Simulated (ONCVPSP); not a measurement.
**Building the ONCV potential for W (LDA (Perdew-Wang 92), scalar-relativistic).**

The input file (ONCVPSP 4.0.1):

```
# ATOM AND REFERENCE CONFIGURATION
# atsym  z   nc   nv     iexc    psfile
  W 74.00   12    2  -001012      upf
#
#   n    l    f
    1    0    2.00
    2    0    2.00
    2    1    6.00
    3    0    2.00
    3    1    6.00
    3    2   10.00
    4    0    2.00
    4    1    6.00
    4    2   10.00
    4    3   14.00
    5    0    2.00
    5    1    6.00
    5    2    4.00
    6    0    2.00
#
# PSEUDOPOTENTIAL AND OPTIMIZATION
# lmax
    2
#
#   l,   rc,      ep,       ncon, nbas, qcut
    0    2.25    0.00    4    7    3.10
    1    2.10    0.07    4    8    4.20
    2    1.65    0.00    5    8    6.90
#
# LOCAL POTENTIAL
# lloc, lpopt,  rc(5),   dvloc0
    4    5    1.15    3.00
#
# VANDERBILT-KLEINMAN-BYLANDER PROJECTORs
# l, nproj, debl
    0    2    1.90
    1    2    2.10
    2    3    0.60
#
# MODEL CORE CHARGE
# icmod, fcfact, rcfact
    1    0.25    0.00
#
# LOG DERIVATIVE ANALYSIS
# epsh1, epsh2, depsh
   -2.00    5.00    0.02
#
# OUTPUT GRID
# rlmax, drl
    6.00    0.01
#
# TEST CONFIGURATIONS
# ncnf
    4
# nvcnf
#   n    l    f
    2
    5    2    4.00
    6    0    1.00
#
    2
    5    2    4.00
    6    0    0.00
#
    2
    5    2    3.00
    6    0    0.00
#
    2
    5    2    3.00
    6    0    2.00
#
```

Command:

```bash
oncvpsp.x < W.dat > W.out
```

The program printed (shortened: citation, most of the input echo, consistency checks and plot data are left out):

```
[... start of the log left out ...]
         0.00010     0.00272       21.89
         0.00001     0.00027       27.81

Calculating optimized projector #   2

 for l=   0

    Fraction of norm inside rc  0.131188
    Optimizing pswf for qcut=   3.10 a_B^-1,  ecut=   4.81 Ha
    Residual kinetic energy error=  4.38D-03 Ha

    Energy error per electron        Cutoff
         Ha          eV             Ha
         0.01000     0.27211        4.49
         0.00100     0.02721        5.34
         0.00010     0.00272        7.15
         0.00001     0.00027       17.07

   Wellstate for l =  1  n =  6
     eigenvalue =   0.0700
     asymptotic potential =   0.5700
     half-point radius =  4.8518

   Wellstate for l =  1  n =  7
     eigenvalue =   2.1700
     asymptotic potential =   2.6700
     half-point radius =  3.2734

Calculating optimized projector #   1

 for l=   1

    Fraction of norm inside rc  0.093719
    Optimizing pswf for qcut=   4.21 a_B^-1,  ecut=   8.85 Ha

optimize: ERROR ps0norm > uunorm, code will stop
```

The run stopped because the continuity conditions at rc already need more norm inside rc than the all-electron wave has, so norm conservation cannot be met.

The run took about 0.94 s on one core of a shared server CPU.
